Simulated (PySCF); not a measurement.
## A small calculation by hand: chemical shift, span and skew from a shielding tensor

Al(H)2(Me)(NH3) (CH8AlN), SMILES N.[CH3][AlH2] (of its parts, which are bonded in the computed structure), neutral, multiplicity 1. Atoms are numbered in the order given.

```xyz
11

Al    -0.7186     0.1103     0.0000
H     -1.5018    -0.1976     1.3681
H     -1.5018    -0.1976    -1.3681
C      0.6005     1.5979     0.0000
H      0.0899     2.5788     0.0000
H      1.2565     1.5952    -0.8909
H      1.2565     1.5952     0.8909
N      0.5461    -1.5483     0.0000
H      1.1538    -1.5677    -0.8246
H      0.0103    -2.4214     0.0000
H      1.1538    -1.5677     0.8246
```

Coordinates come from a TPSSh-D3(BJ)/def2-SVP optimisation.

GIAO shieldings from PBE0/pcSseg-1 run with PySCF, non-relativistic, no solvent. The symmetric part of the tensor of C4 has the principal values 191.7, 193.1, 203.8 ppm. The same nucleus in TMS has σ = 186.3 ppm at this level (PySCF, at its B3LYP-D3(BJ)/def2-TZVP geometry).

### Question
Work out the isotropic shielding, the ¹³C shift against TMS, the span and the skew.

### Answer

σ(iso) = (σ11 + σ22 + σ33)/3 = 196.2 ppm. δ = σ(ref) − σ(iso) = 186.3 − (196.2) = -9.9 ppm.
Span Ω = σ33 − σ11 = 12.1 ppm. Skew κ = 3(σ(iso) − σ22)/Ω = 0.77. Tumbling in solution averages the tensor to δ; in a static solid the shielding alone would spread this spin-1/2 line over Ω.
